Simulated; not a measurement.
Excited configurations of neutral americium: one electron is placed in a higher orbital outside [Rn] 5f7 7s1. The ground configuration is [Rn] 5f7 7s2. All-electron calculation, scalar-relativistic Kohn-Sham, PBE, spin-unpolarised, spherical densities, finite nucleus; Fermi nuclear charge, rms radius 5.9048 fm. Program: a radial shooting solver on a logarithmic mesh with Libxc functionals. Excitation = E - E(ground); binding = E(ion) - E, where the ion is the core of charge +1; n* = 1/sqrt(2 binding) in atomic units, and the quantum defect is n - n*.

[
 {"outer orbital": "6d", "excitation (eV)": "2.705", "binding (eV)": "3.676", "n*": "1.924", "eigenvalue (eV)": "-1.023", "<r> (bohr)": "3.973"},
 {"outer orbital": "6f", "excitation (eV)": "5.455", "binding (eV)": "0.926", "n*": "3.832", "eigenvalue (eV)": "-0.429", "<r> (bohr)": "16.89"},
 {"outer orbital": "7p", "excitation (eV)": "3.052", "binding (eV)": "3.330", "n*": "2.021", "eigenvalue (eV)": "-1.668", "<r> (bohr)": "5.985"},
 {"outer orbital": "7d", "excitation (eV)": "4.941", "binding (eV)": "1.440", "n*": "3.074", "eigenvalue (eV)": "-0.715", "<r> (bohr)": "12.06"},
 {"outer orbital": "7f", "excitation (eV)": "5.733", "binding (eV)": "0.648", "n*": "4.582", "eigenvalue (eV)": "-0.367", "<r> (bohr)": "28.51"}
]

The Delta-SCF ionisation energy is 6.381 eV (NIST Atomic Spectra Database: 5.974 eV, measured). Self-interaction in the functional shifts the binding energies and quantum defects, so they are the method's values and not measured ones. Spin polarisation and multiplet splitting are left out, so open shells lie too high by an amount that depends on their filling. Spin-orbit splitting is averaged out at the scalar-relativistic level.

Beside tabulated values, note that spin-unpolarised runs miss the spin-polarisation part of the exchange energy of open shells, and scalar-relativistic runs lack spin-orbit coupling.

Cost: 7 timed runs behind this needed 0.24 to 0.33 s of wall time each (median 0.26 s), on one thread (processor not recorded).
